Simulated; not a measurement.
Consider the isomerisation: `NBNC=O` → `NB1NCO1`.

Program: an electronic-structure code. Geometries: PBE0-D4/def2-TZVP. ΔE: electronic, gas phase. CCSD(T)/CBS adds triple-zeta CCSD(T) − MP2 to the extrapolated MP2 energy (def2 sets, frozen cores). Functionals use def2-TZVPP. B3LYP here is the variant with VWN-RPA as its local correlation; programs differ in this. One conformer a species, not always the lowest.

`NBNC=O`:

```xyz
10

N    -0.645    0.474    1.704
B    -0.099    0.621    0.427
N     0.103   -0.537   -0.411
C     0.627   -0.537   -1.680
O     0.998    0.430   -2.290
H    -0.924   -0.400    2.116
H    -0.794    1.264    2.304
H     0.203    1.697    0.021
H    -0.147   -1.456   -0.080
H     0.680   -1.556   -2.111
```

`NB1NCO1`:

Cartesian coordinates in Å:
```
N -0.367 0.397 1.807
B -0.106 0.207 0.447
N 0.817 -0.574 -0.336
C 0.070 -0.053 -1.471
O -0.739 0.802 -0.653
H -1.067 1.041 2.127
H 0.182 -0.021 2.534
H 1.086 -1.539 -0.271
H 0.666 0.530 -2.181
H -0.542 -0.791 -2.003
```

```json
{"species": "`NBNC=O`", "B3LYP energy (Eh)": "-250.89675"}
{"species": "`NB1NCO1`", "B3LYP energy (Eh)": "-250.89131"}
```

Question: Work out ΔE.

Answer: ΔE = (-250.89131) − (-250.89675) = 0.00544 Eh = +14.3 kJ/mol. CCSD(T)/CBS gives -6.7 kJ/mol.

Largest T1 diagnostic among the species: 0.015.

In def2-TZVPP, CCSD(T) changes the Hartree–Fock value by −13.3 kJ/mol (the triples alone add +2.6 kJ/mol) and MP2 changes it by −16.2 kJ/mol. From PBE to PBE0 (25 % exact exchange), in def2-TZVPP and without D4, ΔE moves by −13.3 kJ/mol. At CCSD(T), def2-SVP lies +15.0 kJ/mol from the extrapolated value and def2-TZVPP +2.9 kJ/mol.

Wall-clock times of runs on species here (10 atoms): PBE0-D4/def2-TZVPP single point (2 runs), 3.8 to 5.5 s each; CCSD(T)/def2-SVP single point (2 runs), 7 to 11 s each; PBE0-D4/def2-TZVP relaxation (2 runs), 44 to 46 s each; PBE0-D4/def2-TZVP vibrational analysis (2 runs), 2.8 to 4.6 min each; CCSD(T)/def2-TZVPP single point (2 runs), 3.1 to 4.7 min each. They ran on 2 threads of Arm Neoverse N1 or Arm Neoverse V2. The hosts were shared with other jobs. The program was a development build.
